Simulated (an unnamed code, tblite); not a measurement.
Removing an electron: Ga(S2COMe)3 (C6H9GaO3S6). Charge 0, multiplicity 1. Geometry: r2SCAN-D4/def2-SVP. The unnamed code, gas phase; energy differences of separate SCF runs; the oxidised species was run as a doublet alone.

| atom | x (Å) | y (Å) | z (Å) |
| --- | --- | --- | --- |
| Ga1 | 0.114 | 0.614 | -0.061 |
| S2 | -0.872 | 2.149 | 1.531 |
| C3 | -2.191 | 1.068 | 1.442 |
| O4 | -3.245 | 1.367 | 2.182 |
| C5 | -4.390 | 0.512 | 2.147 |
| S6 | -2.125 | -0.316 | 0.446 |
| H7 | -5.118 | 0.964 | 2.830 |
| H8 | -4.795 | 0.460 | 1.125 |
| H9 | -4.119 | -0.501 | 2.482 |
| S10 | 2.383 | 1.451 | 0.053 |
| C11 | 2.555 | 0.229 | 1.233 |
| O12 | 3.742 | 0.130 | 1.805 |
| C13 | 3.952 | -0.862 | 2.814 |
| S14 | 1.248 | -0.794 | 1.632 |
| H15 | 4.993 | -0.743 | 3.133 |
| H16 | 3.265 | -0.697 | 3.658 |
| H17 | 3.784 | -1.868 | 2.400 |
| S18 | -0.558 | 1.771 | -2.078 |
| C19 | -0.072 | 0.317 | -2.828 |
| O20 | -0.190 | 0.268 | -4.143 |
| C21 | 0.207 | -0.917 | -4.838 |
| S22 | 0.528 | -0.988 | -1.905 |
| H23 | 0.017 | -0.716 | -5.899 |
| H24 | 1.275 | -1.120 | -4.666 |
| H25 | -0.387 | -1.778 | -4.493 |

The xTB rows come from tblite. B3LYP takes the VWN-RPA correlation. Single mean-field runs in def2-TZVP are fitted with def2-universal-jkfit.

Estimate orbital energies and vertical ionisation energies at: GFN1-xTB; GFN2-xTB; B3LYP-D4/def2-TZVP; PBE0-D4/def2-TZVP.


| level | −HOMO (eV) | vertical IE (eV) | −LUMO (eV) | HOMO–LUMO gap (eV) |
| --- | --- | --- | --- | --- |
| GFN1-xTB | 10.35 | 12.55 | 7.70 | 2.66 |
| GFN2-xTB | 10.82 | 12.74 | 8.33 | 2.49 |
| B3LYP-D4/def2-TZVP | 6.49 | 8.04 | 1.66 | 4.83 |
| PBE0-D4/def2-TZVP | 6.73 | 8.11 | 1.49 | 5.24 |

Run but left out: PBE-D4/def2-TZVP (charge +1 doublet: an occupied level 0.08 eV above an empty one).  Raw xTB energy differences between charge states are shifted by several eV; the methods need an empirical correction for them.

Wall times with 25 atoms in the input: B3LYP-D4/def2-TZVP single point in the unnamed code (2 runs), 8 to 8.5 s each on one NVIDIA H100 GPU, with 2 threads; PBE0-D4/def2-TZVP single point in the unnamed code (2 runs), 4.3 to 13 s each on one NVIDIA H100 GPU, with 2 threads. They ran on 2 threads of AMD EPYC 7R13, plus one NVIDIA H100 GPU. The hosts and some GPUs were shared, and the unnamed code was a development build.
